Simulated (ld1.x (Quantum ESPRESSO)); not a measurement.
Logarithmic derivatives: nitrogen (N), PAW

- Element: nitrogen
- Generator: ld1.x (Quantum ESPRESSO) 7.5
- Type: PAW
- Functional: PBE
- Relativity: non-relativistic
- Frozen core: [He]
- Valence charge: 5
- Reference configuration: 2s2 2p3
- Partial waves: 2s (bound): rcut 1.05, rcutus 1.30 bohr; 2s channel at 2.6 Ry: rcut 1.05, rcutus 1.30 bohr; 2p (bound): rcut 2.55, rcutus 2.70 bohr; 2p channel at 2.7 Ry: rcut 2.55, rcutus 2.70 bohr
- Local potential: all-electron potential smoothed inside 2.50 bohr (lloc = -1)
- Core correction: Bessel-smoothed model core inside 0.90 bohr
- Augmentation charge: BG, radius 0.85 bohr

The phase is arctan(r·u′/u) with u = r·R(r), unwrapped; energies in Ry, scanned from -3 to 5 Ry. A pole is an energy at which the radial function vanishes at the test radius. The pseudo phase is shifted by a multiple of π to meet the all-electron one at the reference energy, and phase errors are pseudo minus all-electron; the curves can meet again beyond the range given. Levels narrower than the energy grid can be missing from the lists of poles.

Question: For each channel, where are the poles, and over which energies does the pseudopotential scatter like the atom?

Answer:

```csv
channel,radius (bohr),reference energy (Ry),"poles, all-electron","poles, pseudo",unbroken range about the reference energy with phases within 0.05 rad,phase error 1 Ry above the reference energy (rad)
s,2.96,-1.36,"-1.28, 2.90","-1.28, 2.90",the whole range,-0.000
p,2.96,-0.52,"-0.37, 3.13","-0.37, 3.13",the whole range,+0.002
```

Phases in the s channel:

```csv
E (Ry),all-electron,pseudo
-3.00,1.359,1.359
-2.52,1.331,1.331
-2.04,1.281,1.281
-1.56,1.012,1.011
-1.08,-1.739,-1.739
-0.60,-1.872,-1.872
-0.12,-2.011,-2.012
0.36,-2.327,-2.329
0.84,-3.348,-3.352
1.32,-4.240,-4.241
1.80,-4.508,-4.508
2.28,-4.625,-4.625
2.76,-4.695,-4.695
3.24,-4.749,-4.749
3.72,-4.798,-4.799
4.20,-4.855,-4.857
4.68,-4.938,-4.942
```

The calculation behind this took 0.84 s on one thread (processor not recorded).
